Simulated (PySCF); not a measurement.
All of these have the formula C4H5BCl2. Computed with TDDFT B3LYP/def2-SVPD, vertical, gas phase, core orbitals frozen in the response (PySCF). Geometries: PBE0-D3(BJ)/def2-SVP; one conformer of each isolated species. Triplets are in the Tamm–Dancoff approximation.

A. `C=C/C=C/B(Cl)Cl`
B. `CC=C=CB(Cl)Cl`
C. `CCC#CB(Cl)Cl`
D. `ClB(Cl)[C@]12C[C@H]1C2`

Lowest singlet levels (six at most, fewer where fewer were computed) with oscillator strengths:

1. 294 nm (f 0.000); 240 nm (f 0.175); 229 nm (f 0.000); 215 nm (f 0.000); 198 nm (f 0.099); 191 nm (f 0.000); T1 3.95 eV
2. 272 nm (f 0.725); 252 nm (f 0.000); 240 nm (f 0.000); 217 nm (f 0.077); 201 nm (f 0.008); 201 nm (f 0.033); T1 2.68 eV
3. 306 nm (f 0.000); 232 nm (f 0.000); 226 nm (f 0.400); 215 nm (f 0.000); 199 nm (f 0.104); 191 nm (f 0.000); T1 3.74 eV
4. 222 nm (f 0.314); 211 nm (f 0.000); 204 nm (f 0.004); 184 nm (f 0.003); 183 nm (f 0.001); 179 nm (f 0.104); T1 4.45 eV

Task: Which spectrum belongs to which structure?

Result: 1 = C, 2 = A, 3 = B, 4 = D.
- A: S1 at 4.57 eV, HOMO→LUMO (96%); Löwdin shares by element: HOMO carbon 80% (atoms not listed hold the other 20%); LUMO carbon 51% or more, boron 20% (atoms not listed hold the other 29%); HOMO -7.26 and LUMO -2.71 eV; point group Cs, 2 of its 6 listed states under f = 0.0005.
- B: S1 at 4.06 eV, HOMO→LUMO (99%); Löwdin shares by element: HOMO carbon 82% (atoms not listed hold the other 18%); LUMO carbon 36% or more, boron 29%, chlorine 12% or more (atoms not listed hold the other 23%); HOMO -7.46 and LUMO -2.16 eV.
- C: S1 at 4.22 eV, HOMO→LUMO (99%); Löwdin shares by element: HOMO carbon 69% or more, chlorine 17%; LUMO boron 34%, carbon 32% or more, chlorine 13% or more (atoms not listed hold the other 20%); HOMO -7.79 and LUMO -2.22 eV.
- D: S1 at 5.58 eV, HOMO→LUMO (98%); Löwdin shares by element: HOMO carbon 72% (atoms not listed hold the other 28%); LUMO boron 40%, chlorine 31%, carbon 14% or more; HOMO -7.53 and LUMO -1.46 eV; point group Cs, 1 of its 6 listed states under f = 0.0005.

Run times: 4 timed runs behind this (TDDFT B3LYP/def2-SVPD; inputs of 12 atoms) took 54 s to 4.4 min of wall time each, on one thread of various Arm Neoverse processors. The hosts were shared, so the times are rough.
